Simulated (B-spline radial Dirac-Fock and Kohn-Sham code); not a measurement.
## Magnetic form factor of the 5f shell of No¹⁶⁺

System: No¹⁶⁺, [Xe] 4f14 5d10 5f6 6s2.

Model: configuration-average Dirac-Fock orbitals. Program: a radial finite-basis atomic code. ⟨j_K⟩ is the integral of the 5f radial density with the spherical Bessel function j_K(4πsr), s = sin θ/λ.

```
s (Å⁻¹)     ⟨j0⟩     ⟨j2⟩    ⟨j4⟩    ⟨j6⟩
      0   1.0000   0.0000  0.0000  0.0000
   0.05   0.9864   0.0054  0.0000  0.0000
    0.1   0.9466   0.0211  0.0002  0.0000
   0.15   0.8836   0.0455  0.0008  0.0000
    0.2   0.8016   0.0760  0.0024  0.0000
   0.25   0.7062   0.1097  0.0056  0.0002
    0.3   0.6033   0.1436  0.0106  0.0005
   0.35   0.4986   0.1747  0.0178  0.0011
    0.4   0.3973   0.2007  0.0271  0.0021
   0.45   0.3036   0.2200  0.0384  0.0038
    0.5   0.2204   0.2316  0.0510  0.0063
    0.6   0.0920   0.2319  0.0778  0.0139
    0.7   0.0146   0.2069  0.1017  0.0249
    0.8  -0.0206   0.1668  0.1183  0.0382
    0.9  -0.0269   0.1219  0.1251  0.0519
      1  -0.0171   0.0802  0.1225  0.0642
    1.1  -0.0009   0.0461  0.1123  0.0733
    1.2   0.0153   0.0212  0.0972  0.0786
    1.4   0.0367  -0.0033  0.0621  0.0776
    1.6   0.0411  -0.0055  0.0317  0.0653
```

Radial moments of the shell: ⟨r²⟩ = 0.7422, ⟨r⁴⟩ = 0.8363, ⟨r⁶⟩ = 1.320 in powers of bohr.

Values without a named source are computed, but for edge energies of neutral atoms, which are taken from tables.
